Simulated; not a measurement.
A set of 12 reactions (substitution), with CCSD(T)/CBS values in kJ/mol:

```csv
reaction,ΔE
`NC=C(F)F` + NH₃ → `N/C=C(\N)F` + H–F,-38.5
`C=CB(C)Cl` + `O[Si](O)(O)O` → `C=CO[Si](O)(O)O` + `CBCl`,94.8
`CCCCCCCC` + `[NH2][Al]([F])[Br]` → `C[NH][Al]([F])[Br]` + `CCCCCCC`,43.4
`C#CC[CH2][GeH3]` + HBr → `[GeH3][CH2]CBr` + `C#C`,25.2
`C[CH](C)[AlH][SH]` + `C#CCO` → `C#CCOC` + `C[CH2][AlH][SH]`,36.4
`C#CC[CH2][GeH3]` + H₂Se → `C#CC[SeH]` + `[CH3][GeH3]`,5.9
`C#C[Si](C)(Cl)Cl` + `[CH3][GeH]([SH])[Cl]` → `C[S][GeH]([CH3])[Cl]` + `C#C[SiH](Cl)Cl`,75.9
`CO[SiH]1OC1=N` + `[NH2][SnH]([F])[Cl]` → `C[NH][SnH]([F])[Cl]` + `N=C1O[SiH]1O`,-11.6
`CC(C)F` + `[NH2][Sn]([Cl])([Cl])[Cl]` → `CC(C)[NH][Sn]([Cl])([Cl])[Cl]` + H–F,-12.7
`CC[N](C)[InH2]` + `NC[SiH2]O` → `CO[SiH2]CN` + `C[N](C)[InH2]`,67.7
`C[O][Ga]([SH])[SH]` + `CC(O)F` → `COC(C)F` + `[OH][Ga]([SH])[SH]`,-15.9
`OCN[SiH3]` + `O[SiH3]` → `OCO[SiH3]` + `N[SiH3]`,13.8
```

Isolated molecules relaxed with PBE0-D4/def2-TZVP; ΔE leaves out vibrations. CBS: MP2 limit from def2 TZ/QZ plus the TZ coupled-cluster correction, frozen cores. This one scheme is used for every species. DFT in def2-TZVPP. B3LYP here is the variant with VWN-RPA as its local correlation; programs differ in this. Elements past krypton have def2 core potentials. For Br, Ga, Ge, In, Se, Sn outer-core shells are correlated without core-valence functions, which leaves a few kJ/mol of doubt a bond. Scalar relativity is left out up to krypton. Each species was taken in one conformer, which may not be the lowest.

Problem. Give the mean, mean absolute and largest difference (level minus CCSD(T)/CBS, kJ/mol) for: PBE-D4, r2SCAN-D4, PBE0-D4, B3LYP-D4, ωB97X-V, ωB97M-V, PBE0, CCSD/def2-TZVPP, HF/def2-QZVPP, MP2/def2-QZVPP, SCS-MP2/def2-QZVPP, HF/CBS(def2), MP2/CBS(def2), CCSD/CBS(def2). (An estimate is asked.)

Solution. The calculation gave: 
```json
{"level": "PBE-D4", "mean": "-0.2", "mean absolute": "5.1", "largest": "12.9"}
{"level": "r2SCAN-D4", "mean": "1.4", "mean absolute": "5.9", "largest": "19.2"}
{"level": "PBE0-D4", "mean": "0.7", "mean absolute": "4.1", "largest": "11.1"}
{"level": "B3LYP-D4", "mean": "-1.0", "mean absolute": "6.8", "largest": "16.1"}
{"level": "ωB97X-V", "mean": "0.4", "mean absolute": "6.0", "largest": "18.2"}
{"level": "ωB97M-V", "mean": "1.3", "mean absolute": "4.6", "largest": "15.7"}
{"level": "PBE0", "mean": "1.2", "mean absolute": "5.8", "largest": "23.3"}
{"level": "CCSD/def2-TZVPP", "mean": "0.4", "mean absolute": "3.3", "largest": "8.7"}
{"level": "HF/def2-QZVPP", "mean": "0.3", "mean absolute": "12.6", "largest": "44.1"}
{"level": "MP2/def2-QZVPP", "mean": "-0.1", "mean absolute": "3.6", "largest": "-10.5"}
{"level": "SCS-MP2/def2-QZVPP", "mean": "-0.8", "mean absolute": "1.3", "largest": "-4.1"}
{"level": "HF/CBS(def2)", "mean": "0.3", "mean absolute": "12.6", "largest": "44.1"}
{"level": "MP2/CBS(def2)", "mean": "-0.1", "mean absolute": "4.3", "largest": "-11.8"}
{"level": "CCSD/CBS(def2)", "mean": "0.4", "mean absolute": "1.3", "largest": "5.5"}
```

The largest T1 diagnostic in the set is 0.017, for `C[N](C)[InH2]` (customary mark 0.02).

CCSD(T)/CBS is a level of theory with its own doubt, and the functionals carry their triple-zeta basis error, so these figures describe this set and don't rank the functionals.

Wall times of runs on species here (2 to 26 atoms): PBE-D4/def2-TZVPP single point (46 runs), 0.2 to 11 s each on 2 to 8 threads, plus one NVIDIA H100 GPU for 6 of the runs; r2SCAN-D4/def2-TZVPP single point (46 runs), 0.5 to 15 s each on 2 to 8 threads, plus one NVIDIA H100 GPU for 6 of the runs; wB97X-V/def2-TZVPP single point (46 runs), 0.4 to 23 s each on 2 to 8 threads, plus one NVIDIA H100 GPU for 6 of the runs; wB97M-V/def2-TZVPP single point (46 runs), 0.55 to 32 s each on 2 to 8 threads, plus one NVIDIA H100 GPU for 6 of the runs; PBE0-D4/def2-TZVP relaxation (46 runs), 0.76 to 83 s each on 2 to 8 threads, plus one NVIDIA H100 GPU for 9 of the runs; PBE0-D4/def2-TZVP vibrational analysis (37 runs), 1.2 s to 8.9 min each on 2 to 8 threads, plus one NVIDIA H100 GPU for 3 of the runs. They ran on various AMD EPYC, Arm Neoverse and Intel Xeon processors (where recorded). Some hosts and some GPUs were shared, so the times are rough. The program was a development build.
